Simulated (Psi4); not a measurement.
H6AlN, singlet, at a GFN2-xTB geometry (such geometries of metal compounds can be far from the true shape); MP3/def2-SVP run with Psi4 1.11.

Input for Psi4:
```
memory 2 GB

molecule mol {
0 1
  Al   -0.643903   -0.123823    0.469415
  H     0.102186   -0.785350    1.682423
  H    -1.098604    1.373046    0.604630
  H    -1.442975   -1.056794   -0.508696
  N     0.994967    0.191333   -0.725347
  H     0.721601    0.631435   -1.601314
  H     1.456499   -0.689530   -0.941692
  H     1.667259    0.797562   -0.260322
}

set basis def2-svp
set reference rhf
set freeze_core true

energy('mp3')
print_variables()
```

The log (banner, timings and long lists left out):

```
    Information: MP3 default algorithm changed to DF in August 2020. Use `set mp_type conv` for previous behavior.
    For method 'MP3', SCF Algorithm Type (re)set to DISK_DF.

   => Loading Basis Set <=

    Name: DEF2-SVP
    Role: ORBITAL
    Keyword: BASIS

         ---------------------------------------------------------
                                   SCF
               by Justin Turney, Rob Parrish, Andy Simmonett
                          and Daniel G. A. Smith
                              RHF Reference
         ---------------------------------------------------------

  ==> Geometry <==

    Molecular point group: c1
    Full point group: C1

    Geometry (in Angstrom), charge = 0, multiplicity = 1:

       Center              X                  Y                   Z               Mass
    ------------   -----------------  -----------------  -----------------  -----------------
         AL          -0.600869572564    -0.115547701069     0.438043306769    26.981538530000
         H            0.145219427436    -0.777074701069     1.651051306769     1.007825032230
         H           -1.055570572564     1.381321298931     0.573258306769     1.007825032230
         H           -1.399941572564    -1.048518701069    -0.540067693231     1.007825032230
         N            1.038000427436     0.199608298931    -0.756718693231    14.003074004430
         H            0.764634427436     0.639710298931    -1.632685693231     1.007825032230
         H            1.499532427436    -0.681254701069    -0.973063693231     1.007825032230
         H            1.710292427436     0.805837298931    -0.291693693231     1.007825032230

  Running in c1 symmetry.

  Rotational constants: A =      1.67563  B =      0.30590  C =      0.30590 [cm^-1]
  Rotational constants: A =  50234.25427  B =   9170.58091  C =   9170.58055 [MHz]
  Nuclear repulsion =   62.592374955826934

  Charge       = 0
  Multiplicity = 1
  Electrons    = 26
  Nalpha       = 13
  Nbeta        = 13

  ==> Algorithm <==

  SCF Algorithm Type is DISK_DF.
  DIIS enabled.
  MOM disabled.
  Fractional occupation disabled.
  Guess Type is SAD.
  Energy threshold   = 1.00e-08
  Density threshold  = 1.00e-08
  Integral threshold = 1.00e-12

  ==> Primary Basis <==

  Basis Set: DEF2-SVP
    Blend: DEF2-SVP
    Number of shells: 32
    Number of basis functions: 62
    Number of Cartesian functions: 64
    Spherical Harmonics?: true
    Max angular momentum: 2

   => Loading Basis Set <=

    Name: (DEF2-SVP AUX)
    Role: JKFIT
    Keyword: DF_BASIS_SCF

  ==> Integral Setup <==

  ==> DiskDFJK: Density-Fitted J/K Matrices <==

    J tasked:                  Yes
    K tasked:                  Yes
    wK tasked:                  No
    Integrals threads:           1
    Algorithm:                Core
    Integral Cache:           SAVE
    Schwarz Cutoff:          1E-12
    Fitting Condition:       1E-10

   => Auxiliary Basis Set <=

  Basis Set: (DEF2-SVP AUX)
    Blend: DEF2-UNIVERSAL-JKFIT
    Number of shells: 99
    Number of basis functions: 313
    Number of Cartesian functions: 368
    Spherical Harmonics?: true
    Max angular momentum: 4

  Minimum eigenvalue in the overlap matrix is 1.9047329833E-02.
  Reciprocal condition number of the overlap matrix is 3.5671764743E-03.
    Using symmetric orthogonalization.

  ==> Pre-Iterations <==

  SCF Guess: Superposition of Atomic Densities via on-the-fly atomic UHF (no occupation information).

   -------------------------
    Irrep   Nso     Nmo
   -------------------------
     A         62      62
   -------------------------
    Total      62      62
   -------------------------

  ==> Iterations <==

                           Total Energy        Delta E     RMS |[F,P]|

   @DF-RHF iter SAD:  -299.01553048213736   -2.99016e+02   0.00000e+00
   @DF-RHF iter   1:  -299.68809918927747   -6.72569e-01   5.19620e-03 DIIS/ADIIS
   @DF-RHF iter   2:  -299.74216421654648   -5.40650e-02   2.23056e-03 DIIS/ADIIS
[...]
  @DF-RHF Final Energy:  -299.75167638350490
    Total Energy =                       -299.7516763835049574
  DIE_IF_NOT_CONVERGED          => (empty)
[...]
  PE                            => (empty)
  PPL_TYPE                      => (empty)
  PRINT                         => (empty)
  PRINT_NOONS                   => (empty)
  PROPERTIES                    => (empty)
  PROPERTIES_ORIGIN             => (empty)
  PUREAM                        => (empty)
  QCHF                          => (empty)
  QC_MODULE                     => (empty)
  RAS1                          => (empty)
  RAS2                          => (empty)
  RAS3                          => (empty)
  RAS4                          => (empty)
  READ_SCF_3INDEX               => (empty)
  REGULARIZATION                => (empty)
  REG_PARAM                     => (empty)
  RELATIVISTIC                  => (empty)
  REMP_A                        => (empty)
  RESTRICTED_DOCC               => (empty)
  RESTRICTED_UOCC               => (empty)
  RMS_MOGRAD_CONVERGENCE        => (empty)
  R_CONVERGENCE                 => (empty)
  SCF_TYPE                      => DISK_DF         !
  SCREENING                     => (empty)
  SCS_TYPE                      => (empty)
  SOCC                          => (empty)
  SOS_TYPE                      => (empty)
  TRIPLES_IABC_TYPE             => (empty)
  WFN                           => (empty)
  WFN_TYPE                      => DF-OMP3         !
  WRITER_FILE_LABEL             => (empty)
  ZORA_BASIS_TOLERANCE          => (empty)
  ZORA_NR_DEBUG                 => (empty)
  ZORA_PRUNING_SCHEME           => (empty)
  ZORA_RADIAL_POINTS            => (empty)
  ZORA_SPHERICAL_POINTS         => (empty)

	For this residual convergence, default PCG convergence is:     1.00e-07
	For this energy convergence, default residual convergence is:     3.16e-07

 ==============================================================================
 ==============================================================================
 ==============================================================================

                     DF-MP3
              Program Written by Ugur Bozkaya
              Latest Revision September 9, 2017

 ==============================================================================
 ==============================================================================
 ==============================================================================

	MO spaces...

	 FC   OCC   VIR   FV
	----------------------
	  6    7    49    0

	Number of basis functions in the DF-CC basis: 194

	Total memory requirement for DF+CC int:      7.72 MB

	Computing DF-MP2 energy ...
	=======================================================================
	Nuclear Repulsion Energy (a.u.)    :    62.59237495582693
	DF-HF Energy (a.u.)                :  -299.75167638350490
	REF Energy (a.u.)                  :  -299.75167638350490
	DF-MP2 Correlation Energy (a.u.)   :    -0.26946472943780
	DF-MP2 Total Energy (a.u.)         :  -300.02114111294270
	=======================================================================

	=======================================================================
	================ MP3 FINAL RESULTS ====================================
	=======================================================================
	Nuclear Repulsion Energy (a.u.)    :    62.59237495582693
	SCF Energy (a.u.)                  :  -299.75167638350490
	REF Energy (a.u.)                  :  -299.75167638350490
	3rd Order Energy (a.u.)            :    -0.03002352857322
	DF-MP2.5 Correlation Energy (a.u.) :    -0.28447649372441
	DF-MP2.5 Total Energy (a.u.)       :  -300.03615287722931
	DF-MP3 Correlation Energy (a.u.)   :    -0.29948825801102
	DF-MP3 Total Energy (a.u.)         :  -300.05116464151592
	=======================================================================

  Variable Map:
  ----------------------------------------------------------------------------
[...]
  Array Variable Map:
  ----------------------------------------------------------------------------
[...]
[...]
```
